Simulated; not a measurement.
Species: C V. Configuration: [He].

All-electron calculation, scalar-relativistic Kohn-Sham, LDA (Slater exchange, Perdew-Wang correlation), spin-polarised, spherical densities, point nucleus. Program: a radial shooting solver on a logarithmic mesh with Libxc functionals.

Energy parts (eV):
part                     energy
total                  -872.210
kinetic                 869.717
electron-nucleus      -1845.811
Hartree                 190.338
exchange-correlation    -86.454

Orbitals (lengths in bohr, moments of r in powers of bohr; <r^-3> diverges for s and p1/2):
| orbital | occ. | eigenvalue (eV) | <r^-3> | <1/r> | <r^4> | <r^2> |
|---|---|---|---|---|---|---|
| 1s | 2 | -354.8014 | - | 5.653 | 0.02488 | 0.09792 |

The highest occupied level is 1s at -354.80 eV. Summed over all electrons, <r^2> = 0.1958 bohr^2, which gives a Langevin (diamagnetic) susceptibility term of -0.155 x 10^-6 cm^3/mol. The density falls to 0.001 e/bohr^3 at r = 1.06 bohr.

Run time: the run behind this took 0.06 s of wall time on one thread (processor not recorded).
